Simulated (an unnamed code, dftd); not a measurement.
Species: H$_{2}$BO$_{2}$, charge 0, doublet. H2BO2 (SMILES O[B]O, doublet).
B3LYP-D3(BJ)/def2-TZVP minimum from the unnamed code:
```
B
O 1 1.3477
H 2 0.9710 1 116.96
O 1 1.3477 2 129.88 3 0.00
H 4 0.9710 1 116.96 2 0.00
```
Charge 0, spin multiplicity 2.

Wanted: enthalpy of formation at 298 K (by atomisation, with harmonic B3LYP-D3(BJ) thermal terms and the atoms' measured values of the G2/97 table; no spin-orbit terms), in kcal/mol. Open shells are spin-unrestricted; no spin-orbit coupling. Correlated methods leave the cores frozen. Rows without X2C or -DK are non-relativistic. CBS(X,Y): correlation extrapolated as X^-3, Hartree-Fock from the larger set (Q,5: extrapolated as (X+1)exp(-9√X)). A bracket is a step between two methods taken in the basis named. The functionals are non-relativistic, so their misses hold any scalar relativity. Double hybrids freeze cores in their MP2 part. 'core' is core correlation in cc-pwCVTZ, 'X2C' scalar relativity in cc-pVTZ-DK, both at CCSD(T). Where a partner has so few electrons that a lower coupled-cluster level is exact, that level stands in.

```
level                                                                            program  enthalpy of formation at 298 K (kcal/mol)  difference against the last row
------------------------------------------------------------------------  --------------  -----------------------------------------  -------------------------------
PBE-D3(BJ)/def2-TZVPD                                                    unnamed + dftd3                                     -110.9                            -15.3
PBE-D4/def2-TZVPD                                                        unnamed + dftd4                                     -110.9                            -15.3
PBE0-D4/def2-TZVPD                                                       unnamed + dftd4                                      -94.4                              1.2
r2SCANh/def2-TZVPD                                                               unnamed                                      -95.2                              0.4
wB97X-V/def2-TZVPD                                                               unnamed                                      -91.0                              4.6
B2PLYP/def2-TZVPD                                                                unnamed                                      -90.3                              5.3
CCSD/CBS(cc-pVQZ,cc-pV5Z)                                                        unnamed                                      -84.2                             11.4
CCSDT(Q)/cc-pVDZ                                                                 unnamed                                      -50.2                             45.4
CCSD(T)/CBS(cc-pVQZ,cc-pV5Z) + [CCSDT(Q) - CCSD(T)]/cc-pVDZ + core + X2C         unnamed                                      -95.6                              0.0
```
